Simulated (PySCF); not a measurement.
Species: C₂H₂BBr.
Atom-mapped SMILES: `[CH:1]#[C:2][BH:3][Br:4]` (hydrogens: H5 on C1; H6 on B3)

Cartesian coordinates in Å at the PBE0-D3(BJ)/def2-SVP level; atoms count from 1:
```xyz
6
C2H2BBr angstrom
C      1.6615   -0.0577   -0.0291
C      0.4470    0.0454   -0.0035
B     -1.0536    0.1983    0.0268
Br    -2.1718   -1.3316   -0.1410
H      2.7332   -0.1507   -0.0523
H     -1.5925    1.2658    0.1540
```

The calculation used core-valence-separated Tamm–Dancoff BHandHLYP/aug-pcX-1 (pcseg-1 on H, def2-SVPD on Br) in PySCF, non-relativistic, gas phase, PBE0-D3(BJ)/def2-SVP geometry. No shift to experiment was applied.

The lowest roots of each edge with f over 0.003 (five at most, numbered afresh; weaker and dark ones are left out), with transition dipoles (au) in the frame of the coordinates:

| root | edge | E (eV) | μx | μy | μz |
| --- | --- | --- | --- | --- | --- |
| 1 | C | 282.04 | 0.0011 | -0.0116 | 0.1007 |
| 2 | C | 282.97 | -0.0075 | -0.0917 | -0.0105 |
| 3 | C | 283.86 | 0.0075 | 0.0868 | 0.0100 |
| 4 | C | 285.25 | -0.0008 | 0.0097 | -0.0841 |
| 5 | C | 286.42 | 0.0411 | -0.0035 | -0.0009 |
| 6 | B | 186.71 | -0.0011 | 0.0157 | -0.1364 |
| 7 | B | 191.28 | 0.0432 | 0.0772 | 0.0086 |
| 8 | B | 192.76 | -0.0386 | 0.0094 | 0.0015 |
| 9 | B | 193.29 | 0.0286 | 0.0049 | 0.0005 |
| 10 | B | 193.98 | 0.0153 | 0.0603 | 0.0064 |

Problem. What are the oscillator strengths?

Solution. f = (2/3) ΔE |μ|², with ΔE in hartree (27.2114 eV):

```json
{"root": "1", "ΔE (Eh)": "10.3648", "|μ|² (au)": "0.010276", "f": "0.071", "core hole on": "C1"}
{"root": "2", "ΔE (Eh)": "10.3988", "|μ|² (au)": "0.008575", "f": "0.059", "core hole on": "C2"}
{"root": "3", "ΔE (Eh)": "10.4317", "|μ|² (au)": "0.007690", "f": "0.054", "core hole on": "C1"}
{"root": "4", "ΔE (Eh)": "10.4829", "|μ|² (au)": "0.007168", "f": "0.050", "core hole on": "C2"}
{"root": "5", "ΔE (Eh)": "10.5259", "|μ|² (au)": "0.001702", "f": "0.012", "core hole on": "C1"}
{"root": "6", "ΔE (Eh)": "6.8614", "|μ|² (au)": "0.018853", "f": "0.086", "core hole on": "B3"}
{"root": "7", "ΔE (Eh)": "7.0295", "|μ|² (au)": "0.007900", "f": "0.037", "core hole on": "B3"}
{"root": "8", "ΔE (Eh)": "7.0837", "|μ|² (au)": "0.001581", "f": "0.007", "core hole on": "B3"}
{"root": "9", "ΔE (Eh)": "7.1034", "|μ|² (au)": "0.000842", "f": "0.004", "core hole on": "B3"}
{"root": "10", "ΔE (Eh)": "7.1285", "|μ|² (au)": "0.003911", "f": "0.019", "core hole on": "B3"}
```

Problem. What is the unit vector of the normal of the molecular plane, and which share of each root's |μ|² lies along it?

Solution. (-0.01, 0.12, -0.99), up to sign.

```
root  core hole on  share along it  final orbital under reflection in the plane
   1            C1            1.00                                          odd
   2            C2            0.00                                         even
   3            C1            0.00                                         even
   4            C2            1.00                                          odd
   5            C1            0.00                                         even
   6            B3            1.00                                          odd
   7            B3            0.00                                         even
   8            B3            0.00                                         even
   9            B3            0.00                                         even
  10            B3            0.00                                         even
```

The 1s orbitals of atoms in the plane are even under the reflection, so light polarised along the normal reaches odd orbitals alone (the out-of-plane π set) and light polarised in the plane even ones.

Problem. For fixed molecules, how does the intensity of root 1 change when the electric field is turned 70° away from the normal of the molecular plane?

Solution. Intensity goes as (E·μ)², and μ lies along that direction, so it falls to cos²70° = 0.12 of its maximum; it vanishes at 90°.

Problem. Molecules are fixed in this frame and the field points along (1, 0, −1)/√2. What effective strengths 3 f cos²θ do the roots have (θ between field and μ)?

Solution. root 1 (C1): 0.103, root 2 (C2): 0.000, root 3 (C1): 0.000, root 4 (C2): 0.073, root 5 (C1): 0.019, root 6 (B3): 0.126, root 7 (B3): 0.008, root 8 (B3): 0.011, root 9 (B3): 0.006, root 10 (B3): 0.001. Root 6 is the strongest. Averaged over all orientations cos²θ is 1/3, which gives f back.

 Relativistic effects, spin–orbit coupling among them, are left out although an element past zinc is present.

The PySCF run behind this (6 atoms in its input) took 10 s of wall time on one thread of Arm Neoverse N1, with a peak memory of 0.59 GiB. The host was shared with other jobs, which can slow a run.
